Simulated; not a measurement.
Reaction (formal exchange of groups at a B–O bond): `NBO[SiH3]` + `CBC` → `CB(C)BN` + silanol

Computed with an electronic-structure code on PBE0-D4/def2-TZVP structures; ΔE is electronic, products minus reactants. CCSD(T)/CBS is the MP2 limit (def2-TZVPP, def2-QZVPP) plus CCSD(T) − MP2 in def2-TZVPP, frozen cores. Functionals use def2-TZVPP. Each species was taken in one conformer, which may not be the lowest.

```
          level  ΔE (kcal/mol)  difference from CCSD(T)/CBS
         PBE-D4           32.5                         -2.8
        PBE0-D4           33.9                         -1.4
        ωB97M-V           36.3                          1.0
         r2SCAN           35.8                          0.5
  HF/def2-TZVPP           41.3                          6.0
 MP2/def2-TZVPP           36.5                          1.2
CCSD/def2-TZVPP           36.2                          0.9
 MP2/def2-QZVPP           36.4                          1.1
   HF/CBS(def2)           41.5                          6.2
 CCSD/CBS(def2)           35.9                          0.6
    CCSD(T)/CBS           35.3                            0
```

Largest T1 diagnostic among the species: 0.012.

In def2-TZVPP, CCSD(T) changes the Hartree–Fock value by −5.6 kcal/mol (the triples alone add −0.6 kcal/mol) and MP2 changes it by −4.8 kcal/mol. From PBE to PBE0 (25 % exact exchange), in def2-TZVPP and without D4, ΔE moves by +1.4 kcal/mol.

CCSD(T)/CBS has its own doubt, a few kJ/mol and more with outer-core shells, so smaller differences from it don't rank the levels.

Wall-clock times of runs on species here (6 to 14 atoms): PBE-D4/def2-TZVPP single point (4 runs), 1.1 to 2.5 s each on 2 to 4 threads; PBE0-D4/def2-TZVP vibrational analysis (3 runs), 22 to 96 s each on 2 threads. They ran on AMD EPYC 7R13 or Arm Neoverse V2 (where recorded). Some hosts were shared, and the program was a development build.
